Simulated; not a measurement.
A nudged elastic band was laid between two geometries of BF2H + FH (6 atoms, charge 0, multiplicity 1).

Level of theory: RKS PBE0-D4/def2-SVP.

| Quantity | Value |
| --- | --- |
| movable images | 5 |
| climbing image | yes |
| spring | 5.0 eV/Å² |
| optimiser | quadratic models (default) |
| start path | through a guess of the saddle point |
| force threshold | 0.05 eV/Å |
| iteration limit | 60 |
| end points | relaxed |

Image 0:

```xyz
6
Properties=species:S:1:pos:R:3
B -0.010 0.283 -0.011
H -0.025 0.699 1.120
F 1.128 0.166 -0.663
F -1.132 0.134 -0.685
F 0.016 -1.868 0.777
H 0.129 -1.816 1.693
```

Image 6:

```xyz
6
Properties=species:S:1:pos:R:3
B 0.004 -0.505 -0.530
H 0.035 0.191 2.180
F 1.130 0.146 -0.696
F -1.139 0.124 -0.650
F 0.022 -1.789 -0.268
H 0.054 -0.569 2.195
```

(1) What changes between the two ends?

(2) Give the energies along the band, and the barrier.

(3) What is the geometry of the highest image?

(4) What are the harmonic wavenumbers there?

The band took 17 iterations and about 2.5 core-minutes.

Results:

(1) Bonds broken: B1–H2, F5–H6. Bonds formed: B1–F5, H2–H6. BF2H + FH becomes BF3 + H2.

(2) The forces met the threshold. The highest image is number 2 of 0 to 6, 0.68 eV above the first end and 1.91 eV above the last; the last end lies 1.23 eV below the first. A vibrational analysis at the climbing image gives one clearly imaginary mode, 1168i cm⁻¹: a first-order saddle point. The orbitals stay closed-shell, which can raise the energy where a bond breaks towards radicals; this wasn't checked here.

| image | path coordinate (Å) | energy (eV) | B1–H2 (Å) | F5–H6 (Å) | B1–F5 (Å) |
| --- | --- | --- | --- | --- | --- |
| 0 | 0.00 | 0.00 | 1.21 | 0.92 | 2.29 |
| 1 | 0.65 | 0.09 | 1.22 | 0.93 | 2.08 |
| 2 | 1.30 | 0.68 | 1.34 | 1.14 | 1.60 |
| 3 | 1.75 | -0.35 | 1.60 | 1.58 | 1.39 |
| 4 | 2.19 | -1.05 | 2.00 | 2.03 | 1.32 |
| 5 | 2.64 | -1.21 | 2.39 | 2.46 | 1.31 |
| 6 | 3.09 | -1.23 | 2.80 | 2.75 | 1.31 |

(3) 
```xyz
6
Properties=species:S:1:pos:R:3
B 0.011 -0.180 0.058
H 0.014 0.193 1.347
F 1.150 0.113 -0.549
F -1.147 0.070 -0.531
F 0.044 -1.705 0.555
H 0.035 -0.893 1.351
```

(4) 1168i, 335, 406, 558, 738, 983, 1110, 1179, 1414, 1476, 2005, 2256 cm⁻¹.

The run took 2.5 min on 1 thread of Arm Neoverse V1, on a shared host, peak memory 0.12 GiB.
